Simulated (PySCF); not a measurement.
Al(Cl)2(OH)(NH3) (AlCl2H4NO), SMILES N.[OH][Al]([Cl])[Cl] (of its parts, which are bonded in the computed structure), neutral, multiplicity 1. Coordinates come from a PBE-D3(BJ)/def2-SVP optimisation. The structure was generated by enumeration; whether it is a known compound was not checked. One conformer was computed; it need not be the lowest.

Computed with PBE-D3(BJ)/def2-SVP (PySCF).

Harmonic wavenumbers (cm⁻¹): 114, 126, 144, 156, 187, 225, 248, 402, 490, 516, 621, 639, 661, 833, 1158, 1561, 1563, 3372, 3498, 3506, 3824. Rotational constants (GHz): 2.434, 1.655, 1.375; symmetry number 1.

Work out the zero-point energy and the ideal-gas rigid-rotor harmonic-oscillator thermochemistry at 298.15 K and 1 atm.

ZPE = ½ Σ hcν = ½ × 23844 cm⁻¹ = 34.09 kcal/mol. H − E(el) = 39.93 kcal/mol. Entropy in cal/(mol K): translation 40.54, rotation 28.45, vibration 21.14, total 90.14. G − E(el) = 13.06 kcal/mol. Cp = 28.79 cal/(mol K). Modes under 150 cm⁻¹ make the vibrational entropy uncertain.
